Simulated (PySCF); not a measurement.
## Ds⁹³⁺: fine-structure interval

Ds⁹³⁺ [Ne] 3s2 3p5 [3p1/2^2 3p3/2^3, M_J = 3/2] → Ds⁹³⁺ [Ne] 3s2 3p5 [3p1/2^1 3p3/2^4, M_J = 1/2], as a difference of total energies. All numbers are calculated (PySCF 2.14, the two-component X2C-1e Hamiltonian, in an uncontracted even-tempered set (17 s from 44 bohr⁻², ratio 2.4; 15 p from 58 bohr⁻², ratio 2.4; 4 d from 200 bohr⁻², ratio 2.6; 4 f from 290 bohr⁻², ratio 2.6)). Correlated levels: 1s2 frozen; the 44 highest virtual spinors dropped. "Screened" scales the spin-orbit matrix elements by Boettger's factors to mimic the two-electron term; Breit and QED terms are absent.

```tsv
method	fine-structure interval (cm⁻¹)
GHF (screened spin-orbit)	21541000
GMP2 (screened spin-orbit)	21540000
GHF (bare spin-orbit)	22092000
```
